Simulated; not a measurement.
Reactions of `C[SiH2]C[SiH2]Cl`.

Calculated with an electronic-structure code (gas phase, PBE0-D4/def2-TZVP geometries, no zero-point term in ΔE). CCSD(T)/CBS adds triple-zeta CCSD(T) − MP2 to the extrapolated MP2 energy (def2 sets, frozen cores). This one scheme is used for every species. Functionals use def2-TZVPP. B3LYP here is the variant with VWN-RPA as its local correlation; programs differ in this. No spin–orbit coupling; open shells (•) take unrestricted orbitals. For Br outer-core shells are correlated without core-valence functions, which leaves a few kJ/mol of doubt a bond. Scalar relativity is left out up to krypton. One conformer a species, not always the lowest.

```json
{"reaction": "`C[SiH2]C[SiH2]Cl` + `S[SiH](Cl)Cl` → `C[SiH2]S[SiH](Cl)Cl` + `C[SiH2]Cl`", "B3LYP-D4 (eV)": "-0.74", "ωB97M-V (eV)": "-0.70", "ωB97X-V (eV)": "-0.70", "CCSD(T)/CBS(def2) (eV)": "-0.71"}
{"reaction": "`C[SiH2]C[SiH2]Cl` → `[CH2][SiH2]Cl`• + `C[SiH2]`•", "B3LYP-D4 (eV)": "3.84", "ωB97M-V (eV)": "4.12", "ωB97X-V (eV)": "4.08", "CCSD(T)/CBS(def2) (eV)": "4.08"}
{"reaction": "`C[SiH2]C[SiH2]Cl` + `N[SiH2]F` → `F[SiH2]N[SiH2]Cl` + `C[SiH2]C`", "B3LYP-D4 (eV)": "-0.59", "ωB97M-V (eV)": "-0.55", "ωB97X-V (eV)": "-0.55", "CCSD(T)/CBS(def2) (eV)": "-0.56"}
{"reaction": "`C[SiH2]C[SiH2]Cl` + H–F → `C[SiH2]C[SiH2]F` + HCl", "B3LYP-D4 (eV)": "-0.42", "ωB97M-V (eV)": "-0.40", "ωB97X-V (eV)": "-0.41", "CCSD(T)/CBS(def2) (eV)": "-0.36"}
{"reaction": "`C[SiH2]C[SiH2]Cl` + HBr → `C[SiH2]CBr` + `[SiH3]Cl`", "B3LYP-D4 (eV)": "0.72", "ωB97M-V (eV)": "0.77", "ωB97X-V (eV)": "0.74", "CCSD(T)/CBS(def2) (eV)": "0.75"}
{"reaction": "`C[SiH2]C[SiH2]Cl` + `C=N` → `C=N[SiH2]Cl` + `C[SiH2]C`", "B3LYP-D4 (eV)": "-0.46", "ωB97M-V (eV)": "-0.41", "ωB97X-V (eV)": "-0.41", "CCSD(T)/CBS(def2) (eV)": "-0.39"}
{"reaction": "`C[SiH2]C[SiH2]Cl` → `[SiH3]C[SiH2]Cl` + `[CH2]` (triplet)", "B3LYP-D4 (eV)": "4.88", "ωB97M-V (eV)": "5.00", "ωB97X-V (eV)": "5.06", "CCSD(T)/CBS(def2) (eV)": "4.97"}
{"reaction": "`C[SiH2]C[SiH2]Cl` → `C[SiH2][SiH2]Cl` + `[CH2]` (triplet)", "B3LYP-D4 (eV)": "4.95", "ωB97M-V (eV)": "5.16", "ωB97X-V (eV)": "5.16", "CCSD(T)/CBS(def2) (eV)": "5.09"}
{"reaction": "`C[SiH2]C[SiH2]Cl` + H–F → `F[SiH2]C[SiH2]Cl` + CH₄", "B3LYP-D4 (eV)": "-1.50", "ωB97M-V (eV)": "-1.47", "ωB97X-V (eV)": "-1.48", "CCSD(T)/CBS(def2) (eV)": "-1.43"}
{"reaction": "`C[SiH2]C[SiH2]Cl` → `C[SiH2]C` + `[SiH]Cl`", "B3LYP-D4 (eV)": "2.04", "ωB97M-V (eV)": "2.09", "ωB97X-V (eV)": "2.26", "CCSD(T)/CBS(def2) (eV)": "2.17"}
```

Largest T1 diagnostic: 0.013, for `[SiH]Cl`.

Wall times of runs on species here (2 to 14 atoms): PBE0-D4/def2-TZVPP single point (23 runs), 0.15 to 8.5 s each on 2 to 4 threads, plus one NVIDIA H100 GPU for 2 of the runs; wB97X-V/def2-TZVPP single point (23 runs), 0.4 to 19 s each on 2 to 4 threads, plus one NVIDIA H100 GPU for 2 of the runs; PBE0-D4/def2-TZVP relaxation (23 runs), 0.65 to 72 s each on 2 to 4 threads, plus one NVIDIA H100 GPU for 2 of the runs; PBE0-D4/def2-TZVP vibrational analysis (20 runs), 1.2 s to 7.8 min each on 2 to 4 threads. They ran on various AMD EPYC, Arm Neoverse and Intel Xeon processors (where recorded). Some hosts and some GPUs were shared, and the program was a development build.
